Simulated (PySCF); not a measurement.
C₅H₁₅NSi, charge +1, doublet, at a GFN2-xTB geometry (a state made from the parent by changing its charge; the spin is typed, not shown lowest); B3LYP5/STO-3G in PySCF.

Input for PySCF:
```python
from pyscf import gto, scf, dft

mol = gto.M(
    atom='''
C     1.66631744   -1.07735153    0.99444772
N     1.08480118   -0.23361964    0.01038873
C     1.98885817    0.26785928   -0.96356728
Si   -0.64323985    0.18076934    0.01632876
C    -1.41705726   -1.24276067   -1.02809155
C    -1.25298730    0.10038893    1.81315466
C    -0.85183688    1.85416241   -0.85350801
H     0.90054304   -1.56308807    1.59127681
H     2.31007568   -1.83105018    0.53277412
H     2.30686906   -0.49486115    1.66809879
H     2.59397220   -0.53911882   -1.38678821
H     1.45812848    0.78326833   -1.75770856
H     2.69375754    0.97243580   -0.50549762
H    -1.22567883   -2.20767513   -0.57103397
H    -2.48869804   -1.08638974   -1.07851229
H    -1.01627798   -1.24453578   -2.03602595
H    -0.59500774    0.64115128    2.48762884
H    -1.35343795   -0.91651183    2.18168537
H    -2.23520954    0.55914069    1.87949676
H    -1.85589513    2.22902150   -0.67685766
H    -0.72426613    1.79082981   -1.93056946
H    -0.15689027    2.59815918   -0.47390408
''',
    basis='sto-3g',
    charge=1,
    spin=1,
    verbose=4,
)

mf = dft.UKS(mol)
mf.xc = 'b3lyp5'
mf.grids.atom_grid = (99, 590)
mf.grids.prune = None
mf.kernel()
```

The log (banner, timings and long lists left out):

```
PySCF version 2.14.0

[INPUT] verbose = 4
[INPUT] num. atoms = 22
[INPUT] num. electrons = 65
[INPUT] charge = 1
[INPUT] spin (= nelec alpha-beta = 2S) = 1
[INPUT] symmetry False subgroup None
[INPUT] Mole.unit = angstrom
[INPUT] Symbol           X                Y                Z      unit          X                Y                Z       unit  Magmom
[INPUT]  1 C      1.666317440000  -1.077351530000   0.994447720000 AA    3.148883598186  -2.035899331581   1.879233835998 Bohr   0.0
[INPUT]  2 N      1.084801180000  -0.233619640000   0.010388730000 AA    2.049977129805  -0.441477136919   0.019631854482 Bohr   0.0
[INPUT]  3 C      1.988858170000   0.267859280000  -0.963567280000 AA    3.758397241904   0.506180679123  -1.820878261792 Bohr   0.0
[INPUT]  4 Si    -0.643239850000   0.180769340000   0.016328760000 AA   -1.215547148906   0.341604544318   0.030856884354 Bohr   0.0
[INPUT]  5 C     -1.417057260000  -1.242760670000  -1.028091550000 AA   -2.677850124227  -2.348477304681  -1.942811460480 Bohr   0.0
[INPUT]  6 C     -1.252987300000   0.100388930000   1.813154660000 AA   -2.367802834558   0.189707583638   3.426365728879 Bohr   0.0
[INPUT]  7 C     -0.851836880000   1.854162410000  -0.853508010000 AA   -1.609738406004   3.503859145364  -1.612896384023 Bohr   0.0
[INPUT]  8 H      0.900543040000  -1.563088070000   1.591276810000 AA    1.701779708983  -2.953808360875   3.007077359272 Bohr   0.0
[INPUT]  9 H      2.310075680000  -1.831050180000   0.532774120000 AA    4.365410362218  -3.460183360536   1.006797173056 Bohr   0.0
[INPUT] 10 H      2.306869060000  -0.494861150000   1.668098790000 AA    4.359350728633  -0.935152043187   3.152249861818 Bohr   0.0
[INPUT] 11 H      2.593972200000  -0.539118820000  -1.386788210000 AA    4.901897032736  -1.018786918399  -2.620649909676 Bohr   0.0
[INPUT] 12 H      1.458128480000   0.783268330000  -1.757708560000 AA    2.755463481628   1.480162625745  -3.321587785204 Bohr   0.0
[INPUT] 13 H      2.693757540000   0.972435800000  -0.505497620000 AA    5.090463996582   1.837637335722  -0.955252058419 Bohr   0.0
[INPUT] 14 H     -1.225678830000  -2.207675130000  -0.571033970000 AA   -2.316197305377  -4.171901367714  -1.079097811123 Bohr   0.0
[INPUT] 15 H     -2.488698040000  -1.086389740000  -1.078512290000 AA   -4.702957702342  -2.052979073137  -2.038092850077 Bohr   0.0
[INPUT] 16 H     -1.016277980000  -1.244535780000  -2.036025950000 AA   -1.920487048626  -2.351831776422  -3.847531428007 Bohr   0.0
[INPUT] 17 H     -0.595007740000   0.641151280000   2.487628840000 AA   -1.124401670596   1.211600323614   4.700937207169 Bohr   0.0
[INPUT] 18 H     -1.353437950000  -0.916511830000   2.181685370000 AA   -2.557627052093  -1.731956348624   4.122787839270 Bohr   0.0
[INPUT] 19 H     -2.235209540000   0.559140690000   1.879496760000 AA   -4.223933861615   1.056622769200   3.551734128407 Bohr   0.0
[INPUT] 20 H     -1.855895130000   2.229021500000  -0.676857660000 AA   -3.507133511614   4.212240160767  -1.279075602714 Bohr   0.0
[INPUT] 21 H     -0.724266130000   1.790829810000  -1.930569460000 AA   -1.368664626999   3.384177876607  -3.648247543849 Bohr   0.0
[INPUT] 22 H     -0.156890270000   2.598159180000  -0.473904080000 AA   -0.296479641909   4.909809278225  -0.895548920514 Bohr   0.0

nuclear repulsion = 413.398744661387
number of shells = 38
number of NR pGTOs = 162
number of NR cGTOs = 54
basis = sto-3g
ecp = {}

******** <class 'pyscf.dft.uks.UKS'> ********
method = UKS
initial guess = minao
damping factor = 0
level_shift factor = 0
DIIS = <class 'pyscf.scf.diis.CDIIS'>
diis_start_cycle = 1
diis_space = 8
diis_damp = 0
SCF conv_tol = 1e-09
SCF conv_tol_grad = None
SCF max_cycles = 50
direct_scf = True
direct_scf_tol = 1e-13
number electrons alpha = 33  beta = 32
XC library pyscf.dft.libxc version 7.1.2
    S. Lehtola, C. Steigemann, M. J. T. Oliveira, and M. A. L. Marques,  SoftwareX 7, 1–5 (2018)
XC functionals = b3lyp5
    P. A. M. Dirac,  Math. Proc. Cambridge Philos. Soc. 26, 376 (1930)
    F. Bloch,  Z. Phys. 57, 545 (1929)
    A. D. Becke,  Phys. Rev. A 38, 3098 (1988)
    C. Lee, W. Yang, and R. G. Parr,  Phys. Rev. B 37, 785 (1988)
    B. Miehlich, A. Savin, H. Stoll, and H. Preuss,  Chem. Phys. Lett. 157, 200 (1989)
    S. H. Vosko, L. Wilk, and M. Nusair,  Can. J. Phys. 58, 1200 (1980)
radial grids:
    Treutler-Ahlrichs [JCP 102, 346 (1995); DOI:10.1063/1.469408] (M4) radial grids

becke partition: Becke, JCP 88, 2547 (1988); DOI:10.1063/1.454033
pruning grids: None
grids dens level: 3
symmetrized grids: False
atomic radii adjust function: <function treutler_atomic_radii_adjust>
User specified grid scheme (99, 590)
small_rho_cutoff = 0
Set gradient conv threshold to 3.16228e-05
tot grids = 1285024
init E= -537.396667735333

cycle= 1 E= -536.956138362002  delta_E= 0.441  |g|= 0.254  |ddm|= 3.81
cycle= 2 E= -536.957344565394  delta_E= -0.00121  |g|= 0.261  |ddm|= 0.79
cycle= 3 E= -537.002456151371  delta_E= -0.0451  |g|= 0.0523  |ddm|= 0.431
cycle= 4 E= -537.004088542825  delta_E= -0.00163  |g|= 0.00832  |ddm|= 0.0752
cycle= 5 E= -537.004182140801  delta_E= -9.36e-05  |g|= 0.00416  |ddm|= 0.0233
cycle= 6 E= -537.004195524506  delta_E= -1.34e-05  |g|= 0.000909  |ddm|= 0.00778
cycle= 7 E= -537.00419638173  delta_E= -8.57e-07  |g|= 0.000218  |ddm|= 0.00234
cycle= 8 E= -537.004196422259  delta_E= -4.05e-08  |g|= 8.48e-05  |ddm|= 0.000464
cycle= 9 E= -537.004196429087  delta_E= -6.83e-09  |g|= 2.56e-05  |ddm|= 0.000179
cycle= 10 E= -537.004196429709  delta_E= -6.22e-10  |g|= 1.15e-05  |ddm|= 6.34e-05
Extra cycle  E= -537.004196429744  delta_E= -3.52e-11  |g|= 1.08e-05  |ddm|= 3.14e-05
converged SCF energy = -537.004196429744  <S^2> = 0.75374074  2S+1 = 2.0037373
```
